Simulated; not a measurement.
Polarisability of the rutherfordium ion Rf2+, [Rn] 5f14 7s2, at imaginary frequency. All-electron calculation, scalar-relativistic Kohn-Sham, LDA (Slater exchange, Perdew-Wang correlation), spin-polarised, spherical densities, finite nucleus; Fermi nuclear charge, rms radius 5.95 fm (estimated from 0.836 A^(1/3) + 0.57 fm). Program: a radial shooting solver on a logarithmic mesh with Libxc functionals. Response by self-consistent Sternheimer equations with the Hartree and adiabatic LDA kernel, the relativistic mass of each level held fixed and spin-orbit coupling left out.

| w (hartree) | alpha1(iw) (bohr^3) | alpha2(iw) (bohr^5) |
|---|---|---|
| 0.00266 | 27.25 | 387.0 |
| 0.0143 | 27.21 | 380.9 |
| 0.0360 | 26.96 | 351.0 |
| 0.0697 | 26.20 | 286.4 |
| 0.118 | 24.47 | 211.4 |
| 0.186 | 21.41 | 153.8 |
| 0.280 | 17.20 | 114.6 |
| 0.413 | 12.72 | 84.70 |
| 0.605 | 8.907 | 59.11 |
| 0.892 | 6.065 | 37.85 |
| 1.35 | 4.009 | 22.07 |
| 2.12 | 2.471 | 11.60 |
| 3.59 | 1.320 | 5.212 |
| 6.94 | 0.5336 | 1.770 |
| 17.5 | 0.1222 | 0.3400 |

Static values: alpha1 = 27.25 bohr^3 (4.039 angstrom^3; uncoupled 47.04), alpha2 = 387.3 bohr^5, alpha3 = 1971 bohr^7. C6 = 235.3, C8 = 9816, triple-dipole C9 = 4338 atomic units. One-pole (London) frequency 4 C6 / (3 alpha1^2) = 0.422 hartree, against 0.759 for minus the highest occupied eigenvalue.

The calculation behind this took 2.5 s (wall time) on one thread (processor not recorded).
